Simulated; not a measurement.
Reaction (redistribution): `F[CH2][ZnH]` + `O[SiH2]CC[SiH3]` → `O[SiH2][CH2][ZnH]` + `FCC[SiH3]`

Program: an electronic-structure code. Geometries: PBE0-D4/def2-TZVP. ΔE: electronic, gas phase. CCSD(T)/CBS is the MP2 limit (def2-TZVPP, def2-QZVPP) plus CCSD(T) − MP2 in def2-TZVPP, frozen cores. DFT in def2-TZVPP. Scalar relativity is left out up to krypton. Each species was taken in one conformer, which may not be the lowest.

```
             level  ΔE (kcal/mol)
               PBE          -15.7
            r2SCAN          -17.9
    MP2/def2-TZVPP          -18.5
SCS-MP2/def2-TZVPP          -17.9
CCSD(T)/def2-TZVPP          -17.9
     HF/def2-QZVPP          -18.9
    MP2/def2-QZVPP          -18.2
    CCSD/CBS(def2)          -17.5
```

Q: What does CCSD(T)/CBS give? (An estimate is asked.)

A: The calculation gave: -17.5 kcal/mol. The listed levels differ from it by 1.8, -0.4, -1.0, -0.4, -0.4, -1.4, -0.7, 0.0 kcal/mol.

Largest T1 diagnostic among the species: 0.014.

The D4 term adds +0.9 kcal/mol with B3LYP and +0.6 kcal/mol with PBE0; it sums over pairs of atoms, weighted by their polarisabilities, and B3LYP, whose exchange is more repulsive, gets the larger term. From PBE to PBE0 (25 % exact exchange), in def2-TZVPP and without D4, ΔE moves by −1.5 kcal/mol.

B3LYP here is the variant with VWN-RPA as its local correlation; programs differ in this.

Wall-clock times of runs on species here: CCSD(T)/def2-TZVPP single point (2 runs), 15 s to 9.1 min each. They ran on 2 threads of AMD EPYC 7R13 or Arm Neoverse V1, plus one NVIDIA H100 GPU for one of the runs. Shared hosts and GPUs; development build.
